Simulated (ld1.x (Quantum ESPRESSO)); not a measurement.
## Building the TM potential for Co (Z = 27) (PBE, scalar-relativistic).

The input file (ld1.x (Quantum ESPRESSO) 7.5):

```
&input
   title='Co', zed=27., rel=1, dft='PBE', iswitch=3,
   config='[Ar] 3d7 4s0 4p0 4f-2',
   nld=4, rlderiv=2.55, eminld=-4.0, emaxld=5.0, deld=0.02
 /
 &inputp
   pseudotype=2, tm=.true., lloc=0,
   nlcc=.true., new_core_ps=.true., rcore=0.75,
   file_pseudopw='Co.UPF', file_wfcaegen='ae.wfc', file_wfcncgen='nc.wfc', file_beta='beta', file_chi='chi'
 /
4
4P  2  1   0.00   0.00  2.35  2.35  0.0
3D  3  2   7.00   0.00  1.20  1.20  0.0
4F  4  3  -2.00   0.30  2.05  2.05  0.0
4S  1  0   0.00   0.00  2.05  2.05  0.0
 &test
   configts(1)='3d7 4s0 4p0'
 /
```

Command:

```bash
ld1.x < Co.in > Co.out
```

Resulting log (shortened: banner, matrices, multipoles, cross overlaps and the repeated all-electron block are left out):

```
Program LD1 v.7.5
     --------------------------- All-electron run ----------------------------

     Co
     scalar relativistic calculation

     atomic number is 27.00
     dft =PBE   lsd =0 sic =0 latt =0  beta=0.20 tr2=1.0E-14
     Exchange-correlation= PBE
                           (   1   4   3   4   0   0   0)
     mesh =1193 r(mesh) =  99.89935 a.u. xmin = -7.00 dx = 0.01250
     1 Ry =  13.60569312 eV, c = 137.03599908

     n l     nl                  e(Ry)          e(Ha)          e(eV)
     1 0     1S 1( 2.00)      -559.4993      -279.7496     -7612.3754
     2 0     2S 1( 2.00)       -67.4564       -33.7282      -917.7911
     2 1     2P 1( 6.00)       -57.9735       -28.9867      -788.7695
     3 0     3S 1( 2.00)        -8.9286        -4.4643      -121.4802
     3 1     3P 1( 6.00)        -6.2277        -3.1138       -84.7321
     3 2     3D 1( 7.00)        -1.9892        -0.9946       -27.0639
     4 0     4S 1( 0.00)        -1.5387        -0.7693       -20.9350
     4 1     4P 1( 0.00)        -1.0784        -0.5392       -14.6725

     final scf error:  3.8E-15 reached in  30 iterations

     Etot =   -2784.397424 Ry,   -1392.198712 Ha,  -37883.656885 eV

     Ekin =    2820.406555 Ry,    1410.203278 Ha,   38373.586070 eV
     Encl =   -6635.590034 Ry,   -3317.795017 Ha,  -90281.801688 eV
     Eh   =    1148.620676 Ry,     574.310338 Ha,   15627.780431 eV
     Exc  =    -117.834621 Ry,     -58.917311 Ha,   -1603.221697 eV

     normalization and overlap integrals

     s(1S/1S) =  1.000000  <r> =   0.0562  <r2> =    0.0042  r(max) =   0.0366
     s(2S/2S) =  1.000000  <r> =   0.2554  <r2> =    0.0770  r(max) =   0.2131
     s(2P/2P) =  1.000000  <r> =   0.2249  <r2> =    0.0621  r(max) =   0.1723
     s(3S/3S) =  1.000000  <r> =   0.7743  <r2> =    0.6924  r(max) =   0.6731
     s(3P/3P) =  1.000000  <r> =   0.8164  <r2> =    0.7864  r(max) =   0.6816
     s(3D/3D) =  1.000000  <r> =   1.0215  <r2> =    1.3599  r(max) =   0.6648
     s(4S/4S) =  1.000000  <r> =   2.4230  <r2> =    6.6619  r(max) =   2.0994
     s(4P/4P) =  1.000000  <r> =   2.9038  <r2> =    9.6026  r(max) =   2.5009

     ------------------------ End of All-electron run ------------------------

     --------------------- Generating NC pseudopotential ---------------------

      Generating local pot.: lloc=0, matching radius rcloc =   2.0500

      Computing core charge for nlcc:

       r > 0.75 : true rho core
      Core charge pseudized with two Bessel functions
      Integrated core pseudo-charge :   9.66

      Wfc   4P  rcut= 2.349  Using Troullier-Martins method

      Wfc   3D  rcut= 1.196  Using Troullier-Martins method

      Wfc   4F  rcut= 2.073  Using Troullier-Martins method

     ------------------- End of pseudopotential generation -------------------

     Computing logarithmic derivative in   2.54832
     Computing logarithmic derivative in   2.54832
     Computing the partial wave expansion
       no projector for channel:   0
     R is outside the sphere for l=    1 j= 0.00
     R is outside the sphere for l=    2 j= 0.00
     R is outside the sphere for l=    3 j= 0.00

     ---------------------- Testing the pseudopotential ----------------------

     Co
     scalar relativistic calculation

     atomic number is 27.00   valence charge is  9.00
     dft =PBE   lsd =0 sic =0 latt =0  beta=0.20 tr2=1.0E-14
     mesh =1193 r(mesh) =  99.89935 xmin = -7.00 dx = 0.01250

     n l     nl             e AE (Ry)        e PS (Ry)    De AE-PS (Ry)
     3 2     3D   1( 7.00)       -1.98916       -1.98917        0.00001
     1 0     4S   1( 0.00)       -1.53869       -1.53869        0.00000
     2 1     4P   1( 0.00)       -1.07841       -1.07841        0.00000

     eps = 2.0E-15  iter =  5

     Etot =   -2784.397424 Ry,   -1392.198712 Ha,  -37883.656885 eV
     Etotps =   -75.805246 Ry,     -37.902623 Ha,   -1031.382908 eV

     Ekin =      98.100508 Ry,      49.050254 Ha,    1334.725402 eV
     Encl =     -68.252965 Ry,     -34.126483 Ha,    -928.628902 eV
     Ehrt =      43.965850 Ry,      21.982925 Ha,     598.185863 eV
     Ecxc =     -34.153199 Ry,     -17.076600 Ha,    -464.677946 eV
     (Ecc =     -19.082544 Ry,      -9.541272 Ha,    -259.631236 eV)
     Epseu=    -115.465439 Ry,     -57.732719 Ha,   -1570.987326 eV

     ---------------------- End of pseudopotential test ----------------------
```

Generation and configuration tests took about 2.3 s on one core of a shared server CPU.
